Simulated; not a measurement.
Relaxation path of C2H5NSi (intended: SMILES C[SiH2]C#N) (every atom displaced at random, sigma 0.10 A). Calculation: PBE/def2-TZVP, restricted.

SMILES: C[SiH2]C#N
```xyz
9

C     -1.1747     0.3531    -0.1545
Si     0.3841    -0.7606    -0.2089
C      1.8070     0.6387     0.0682
N      2.5540     1.2082     0.2974
H     -1.1564     0.7990     0.9863
H     -2.1940    -0.3818    -0.1865
H     -1.1764     0.8689    -0.8161
H      0.5395    -1.1773    -1.1039
H      0.4168    -1.5482     1.1178
```
Charge 0, spin multiplicity 1.

Energy above the end point at the optimiser's evaluations (trial steps that it rejected included):

```
evaluation | kcal/mol
        1 | ############################## 253.77
        2 | #### 31.72
        3 | # 5.27
        4 |  0.13
        5 |  0.19
        6 |  0.02
        7 |  0.01
        8 |  0.00
        9 |  0.00
```

Distances along the way (Å):

```csv
evaluation,Si2–H8,C1–H7,C3–N4
1,1.00,0.84,0.97
2,1.21,1.04,1.22
4,1.48,1.10,1.17
5,1.49,1.10,1.17
7,1.49,1.10,1.17
9,1.49,1.10,1.17
```

Outcome: the intended bonds are there; minimum (Cs).
